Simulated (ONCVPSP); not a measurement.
## Building the ONCV potential for selenium (PBEsol, fully relativistic).

* Element: selenium
* Generator: ONCVPSP 4.0.1
* Type: optimised norm-conserving Vanderbilt (ONCV)
* Functional: PBEsol
* Relativity: fully relativistic
* Frozen core: [Ar]
* Valence charge: 16
* Reference configuration: 3d10 4s2 4p3 (charge +1)
* Partial waves: 4s: rc 1.20 bohr, ncon 4, nbas 7, qcut 4.4 1/bohr, 2 projectors, debl 3.1 Ha; 4p: rc 1.70 bohr, ncon 4, nbas 7, qcut 5.7 1/bohr, 2 projectors, debl 0.3 Ha; 3d: rc 0.90 bohr, ncon 5, nbas 9, qcut 18.6 1/bohr, 2 projectors, debl 3.4 Ha; f scattering state at 0.22 Ha: rc 1.60 bohr, ncon 4, nbas 8, qcut 7.9 1/bohr, 2 projectors, debl 3.7 Ha
* Local potential: polynomial inside 0.75 bohr (lpopt 4, dvloc0 0 Ha)
* Core correction: Teter function, fcfact 5.5, rcfact 1.5

Open shells are filled in proportion to 2j + 1.

All-electron outer shells of the reference configuration (PBEsol, scalar-relativistic, ld1.x):

```csv
shell,level (eV),outermost node (bohr),outermost maximum (bohr)
3s,-223.60,0.24,0.50
3p,-163.26,0.21,0.50
3d,-63.61,–,0.45
4s,-26.88,0.70,1.49
4p,-15.42,0.74,1.75
```

**Question.** Does this generation succeed?

**Answer.** No. ONCVPSP 4.0.1 stopped with "optimize: ERROR ps0norm > uunorm, code will stop": the continuity conditions at rc already need more norm inside rc than the all-electron wave has, so norm conservation cannot be met. It happened in the s channel.

Run time: the ONCVPSP run behind this lasted 0.23 s of wall time on one thread (processor not recorded).
